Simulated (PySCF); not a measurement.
## A fit for the 19F shielding

GIAO PBE0/pcSseg-1 on GFN2-xTB geometries (PySCF 2.14, gas phase, non-relativistic):

| SMILES | Hirshfeld charge (e) of F | σ(F) (ppm) |
| --- | --- | --- |
| FC(F)(F)OC[SiH3] | -0.104 | 251.2 |
| FC(F)(F)COC([SiH3])[SiH3] | -0.091 | 260.5 |
| F[Si](F)(F)OC([SiH3])[SiH3] | -0.190 | 341.2 |
| C#C[SiH2][C@H]([SiH3])OC(F)(F)F | -0.103 | 243.5 |
| FC(F)(F)SC([SiH3])[SiH3] | -0.078 | 219.6 |

**Question.** Fit σ(F) as a line in the Hirshfeld charge of F. How well does it hold?

**Answer.** σ = 148.9 − 1009.9 x, with x in e; correlation -0.97, rms deviation 10.5 ppm, largest 19.7 ppm at `FC(F)(F)COC([SiH3])[SiH3]`. A charge says how many electrons sit at the atom, not how easily they circulate, so such a line holds only within like compounds.

**Question.** A further member, `C[C@H]([SiH3])OC(F)(F)F`, has x = -0.104. What does the line predict, and what does the calculation give?

**Answer.** The line gives 253.9 ppm; the calculation 245.6 ppm, a difference of -8.3 ppm, within the usual scatter of the fit.

Time and hardware: 6 timed runs behind this (PBE0/pcSseg-1 NMR shielding; inputs of 12 to 18 atoms) needed 30 to 83 s of wall time each (median 65 s), on one thread of Arm Neoverse N1. The hosts were shared with other jobs, which can slow a run.
